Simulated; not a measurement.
Reactions of F3H3O2Si2, SMILES `O[SiH](O)[Si](F)(F)F`.

Gas-phase electronic energies from the program, PBE0-D4/def2-TZVP geometries. CCSD(T)/CBS adds triple-zeta CCSD(T) − MP2 to the extrapolated MP2 energy (def2 sets, frozen cores). This one scheme is used for every species. DFT in def2-TZVPP. B3LYP here is the variant with VWN-RPA as its local correlation; programs differ in this. For Br, Ge outer-core shells are correlated without core-valence functions, which leaves a few kJ/mol of doubt a bond. Scalar relativity is left out up to krypton. One conformer a species, not always the lowest.

```
                                                                        reaction  HF/CBS(def2) (kJ/mol)  PBE0-D4 (kJ/mol)  PBE-D4 (kJ/mol)  B3LYP-D4 (kJ/mol)
    `O[SiH](O)[Si](F)(F)F` + `O[SiH](F)F` → `O[SiH](O)O[SiH](F)F` + `F[SiH](F)F`                   -194              -148             -135               -160
                      `O[SiH](O)[Si](F)(F)F` + H–F → `O[SiH](O)F` + `F[SiH](F)F`                   -225              -173             -164               -185
                      `O[SiH](O)[Si](F)(F)F` + NH₃ → `N[Si](F)(F)F` + `O[SiH2]O`                   -121               -86              -74                -91
   `O[SiH](O)[Si](F)(F)F` + `[NH2][GeH3]` → `O[SiH](O)[NH][GeH3]` + `F[SiH](F)F`                   -127               -98              -87               -104
               `O[SiH](O)[Si](F)(F)F` + `CBCC` → `CC[SiH](O)O` + `CB[Si](F)(F)F`                     -6                -1                2                 -1
                   `O[SiH](O)[Si](F)(F)F` + CH₃SH → `CS[SiH](O)O` + `F[SiH](F)F`                    -96               -88              -82                -87
        `O[SiH](O)[Si](F)(F)F` + `C[SiH2]N` → `C[SiH2]N[SiH](O)O` + `F[SiH](F)F`                   -124               -98              -87               -103
                     `O[SiH](O)[Si](F)(F)F` + HBr → `F[Si](F)(F)Br` + `O[SiH2]O`                   -121               -98              -90                -98
            `O[SiH](O)[Si](F)(F)F` + `B1CBO1` → `O[SiH](O)[SiH](F)F` + `FB1CBO1`                      7                 7                6                  8
`O[SiH](O)[Si](F)(F)F` + `F[Si](F)(F)S` → `F[Si](F)(F)S[Si](F)(F)F` + `O[SiH2]O`                    -77               -70              -64                -71
```

Question: Give the CCSD(T)/CBS values in the same order. (An estimate is asked.)

Answer: Computed: -168, -192, -100, -116, -6, -98, -115, -110, 14, -76 kJ/mol.

Largest T1 diagnostic: 0.014, for `B1CBO1`.

Wall-clock times of runs on species here (2 to 15 atoms): PBE-D4/def2-TZVPP single point (25 runs), 0.2 to 14 s each on 2 to 4 threads, plus one NVIDIA H100 GPU for 5 of the runs; B3LYP-D4/def2-TZVPP single point (25 runs), 0.25 to 11 s each on 2 to 4 threads, plus one NVIDIA H100 GPU for 5 of the runs; CCSD(T)/def2-TZVPP single point (25 runs), 0.25 s to 5.4 min each on 2 to 4 threads, plus one NVIDIA H100 GPU for 8 of the runs; PBE0-D4/def2-TZVP vibrational analysis (20 runs), 1.2 s to 3.3 min each on 2 to 4 threads, plus one NVIDIA H100 GPU for 2 of the runs. They ran on various AMD EPYC, Arm Neoverse and Intel Xeon processors (where recorded). Some hosts and some GPUs were shared, and the program was a development build.
